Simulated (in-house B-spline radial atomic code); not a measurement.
Ionisation energies along the 19-electron series, configuration [Ar] 3d1, as differences of self-consistent energies. NIST's values go from ground level to ground level; the uncertainty of those that are theory runs from under 0.1 % in few-electron ions to several per cent in heavy many-electron ones. Computed with a B-spline radial code for spherical atoms: non-relativistic Hartree-Fock, average of the configuration, point nuclei.

For ions that NIST doesn't list, the configuration is carried over from the isoelectronic series.

This level leaves out relativity, spin-orbit splitting included, which matters for heavy ions.

```
  ion  configuration after  ionisation energy (eV)  IE/(q+1)² (eV)  -ε less Coulomb ΔSCF (eV)  tabulated value (eV)  computed minus tabulated (eV)
Md82+         [Ne] 3s2 3p6                 11225.4          1.6295                     1.7578                 11560                           -335
No83+         [Ne] 3s2 3p6                       ?               ?                          ?                     ?                              ?
Lr84+         [Ne] 3s2 3p6                 11753.8          1.6268                     1.7597                 12120                           -366
Rf85+         [Ne] 3s2 3p6                 12022.6          1.6255                     1.7606                 12410                           -387
Db86+         [Ne] 3s2 3p6                 12294.3          1.6243                     1.7615                 12700                           -406
Sg87+         [Ne] 3s2 3p6                       ?               ?                          ?                     ?                              ?
Bh88+         [Ne] 3s2 3p6                 12847.0          1.6219                     1.7632                 13300                           -453
Hs89+         [Ne] 3s2 3p6                 13127.8          1.6207                     1.7641                 13600                           -472
Mt90+         [Ne] 3s2 3p6                 13411.7          1.6196                     1.7649                 13900                           -488
Ds91+         [Ne] 3s2 3p6                 13698.6          1.6185                     1.7657                 14200                           -501
Rg92+         [Ne] 3s2 3p6                 13988.5          1.6174                     1.7665                     -                              -
Cn93+         [Ne] 3s2 3p6                 14281.4          1.6163                     1.7673                     -                              -
Fl95+         [Ne] 3s2 3p6                       ?               ?                          ?                     -                              -
Mc96+         [Ne] 3s2 3p6                 15178.4          1.6132                     1.7696                     -                              -
Lv97+         [Ne] 3s2 3p6                 15483.4          1.6122                     1.7703                     -                              -
Ts98+         [Ne] 3s2 3p6                 15791.5          1.6112                      1.771                     -                              -
Og99+         [Ne] 3s2 3p6                 16102.6          1.6103                     1.7717                     -                              -
```

Fill in the row of No83+.

ionisation energy (eV): 11488.1; IE/(q+1)² (eV): 1.6281; -ε less Coulomb ΔSCF (eV): 1.7587; tabulated value (eV): 11840; computed minus tabulated (eV): -352.

Fill in the row of Sg87+.

ionisation energy (eV): 12569.1; IE/(q+1)² (eV): 1.6231; -ε less Coulomb ΔSCF (eV): 1.7624; tabulated value (eV): 12990; computed minus tabulated (eV): -421.

Fill in the row of Fl95+.

ionisation energy (eV): 14876.4; IE/(q+1)² (eV): 1.6142; -ε less Coulomb ΔSCF (eV): 1.7688.

Time and hardware: 34 timed runs behind this took 0.02 to 0.05 s of wall time each (median 0.03 s), on one thread (processor not recorded).
